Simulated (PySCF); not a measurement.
Work out the structure from these simulated measurements.

Formula: C4H13PSSi2.

* 1H NMR: chemical shifts (computed TMS as zero) by class: 5.09 (2 H), 4.35 (2 H), 2.03 (3 H), 0.86 (2 H), 0.40 (1 H), 0.34 (2 H), -0.35 (1 H) ppm [GIAO PBE0/pcSseg-1]
* 13C NMR: chemical shifts (computed TMS as zero) by class: 16.8 (1 C), 7.0 (2 C), -3.5 (1 C) ppm [GIAO PBE0/pcSseg-1]
* NMR, other nuclei: isotropic shieldings of nuclei other than C and H, by class: 369 (1 Si), 379 (1 Si), 645 (1 P), 718 (1 S) ppm [GIAO PBE0/pcSseg-1]
* Dipole: 1.87 D [PBE0/pcSseg-1]
* Rotational structure: rotational constants A, B, C: 2.497, 0.379, 0.353 GHz [GFN2-xTB]

Electronic properties: PySCF, gas phase, density fitting. Levels stand in brackets. Geometry: GFN2-xTB, one conformer, isolated molecule. NMR classes are plain means over equivalent atoms (diastereotopic ones count apart unless rotation or inversion swaps them), as if these changed places fast.

Question: Propose a structure and show how it fits.

Answer: Numbering: `[CH3:1][S:2][SiH2:3][PH:4][SiH2:5][CH:6]1[CH2:7][CH2:8]1`. 4 carbons fall into 3 classes; from least to most shielded: S-methyl carbon [C1] (16.8 ppm), three-membered-ring carbon [C7/C8] (7.0 ppm, 2 C, up to 2.7 ppm apart in this geometry), ring sp3 carbon bound to silicon [C6] (-3.5 ppm). Hydrogen classes from least to most shielded: 2 H on an SiH2 silicon, Si3 (5.09 ppm), 2 H on an SiH2 silicon, Si5 (4.35 ppm, a mean of values up to 0.9 ppm apart in this geometry), 3 H on an S-methyl carbon, C1 (2.03 ppm), 2 H on 2 three-membered-ring carbons, C7/C8 (0.86 ppm), 1 H on a three-coordinate phosphorus, P4 (0.40 ppm), 2 H on 2 three-membered-ring carbons, C7/C8 (0.34 ppm), 1 H on an sp3 carbon bound to silicon, C6 (-0.35 ppm). The other shieldings belong to: 369 ppm, SiH2 silicon [Si3]; 379 ppm, SiH2 silicon [Si5]; 645 ppm, three-coordinate phosphorus [P4]; 718 ppm, sulfur bonded to C and Si [S2]. The optimised geometry has point group C1 and is an asymmetric top. Structure: `CS[SiH2]P[SiH2]C1CC1`. The assignments are read from this structure; whether some other isomer fits the data as well wasn't checked.

Shape of the structure used: `[CH3:1][S:2][SiH2:3][PH:4][SiH2:5][CH:6]1[CH2:7][CH2:8]1`: C1–S2–Si3–P4 177°, S2–Si3–P4–Si5 67°, Si3–P4–Si5–C6 156°, P4–Si5–C6–C7 -179°.

Cost: the PBE0/pcSseg-1 NMR shielding run behind this (21 atoms in its input) took 1.7 min of wall time on one thread of Arm Neoverse N1, with a peak memory of 1.1 GiB. The host was shared, so the time is rough.
